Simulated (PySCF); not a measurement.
Static polarisabilities and like-pair C6 coefficients by linear response at CAM-B3LYP/def2-SVPD (PySCF, frozen core in the response, non-relativistic, gas phase), PBE0-D3(BJ)/def2-SVP geometries, one conformer each; atomic units unless stated. Spin–orbit coupling is left out although an atom past zinc is present.

```
label                       species      α     C6
    P               `ClC=C1C=CC=C1`   88.1   2659
    Q  `C=C(C)[C@@H](C)[CH2][GeH3]`  104.5   4260
    R               `O=S(=O)(Cl)Cl`   58.3   1406
    S             `COC(=O)c1ccnnc1`   88.5   3222
    T               `C[C@@H](F)C#N`   41.3  797.2
    U         `C=C(C)/C=C(\Cl)CC#N`  107.2   4263
```

Problem. Estimate the unlike-pair coefficients by the rule C6(AB) = 2·C6(AA)·C6(BB) / [C6(AA)·αB/αA + C6(BB)·αA/αB], and compare with the geometric mean, for PR, PS, PT, QR, QS, RT, RU and ST.

Solution. 
| pair | combination rule | geometric mean | ratio |
| --- | --- | --- | --- |
| PR | 1925 | 1934 | 0.996 |
| PS | 2915 | 2927 | 0.996 |
| PT | 1439 | 1456 | 0.988 |
| QR | 2446 | 2447 | 1.000 |
| QS | 3703 | 3705 | 1.000 |
| RT | 1057 | 1059 | 0.998 |
| RU | 2444 | 2448 | 0.999 |
| ST | 1599 | 1603 | 0.998 |

The rule is exact for one-pole polarisabilities and never exceeds the geometric mean; the two meet where both partners have the same effective excitation energy. These unlike-pair values are estimates, not computed integrals.

Run times: 6 timed runs behind this (TDDFT CAM-B3LYP/def2-SVPD; inputs of 5 to 21 atoms) took 13 s to 12 min of wall time each (median 62 s), on one thread of various Arm Neoverse and Intel Xeon processors (where recorded). Some hosts were shared with other jobs.
